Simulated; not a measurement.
Ionisation of the americium ion Am+, [Rn] 5f7 7s1, to [Rn] 5f7 as the strength of local exchange is varied. Method: scalar-relativistic Kohn-Sham, Slater X-alpha exchange (alpha = 2/3 is LDA exchange), no correlation, spin-polarised, spherical densities, point nucleus; open shells are filled with parallel spins first (spin-orbit coupling, left out, can overturn this in heavy ions); computed with a radial shooting solver on a logarithmic mesh with Libxc functionals.

alpha  E(Am+) (hartree)  exchange (hartree)  IE (eV)  -e of the level emptied (eV)  <r> of it (bohr)
0.591       -30311.0015           -420.8869   11.377                    8.665 (7s)             3.754
0.667       -30365.6457           -475.9184   11.824                    9.128 (7s)             3.689
0.688       -30380.7632           -491.1604   11.950                    9.259 (7s)             3.672
0.832       -30484.6396           -596.0944   12.835                   10.191 (7s)             3.555
1.002       -30607.7503           -720.9102   13.927                   11.358 (7s)             3.426
1.037       -30633.1607           -746.7330   14.158                   11.606 (7s)             3.401

NIST Atomic Spectra Database: 11.7 +/- 0.4 eV (semi-empirical). The Delta-SCF value meets it near alpha = 0.65. Open shells are spherical and high-spin; term and fine-structure splittings are not resolved. Spin-orbit splitting is averaged out at the scalar-relativistic level.

Run times: 12 timed runs behind this took 0.27 to 0.32 s of wall time each (median 0.31 s), on one thread (processor not recorded).
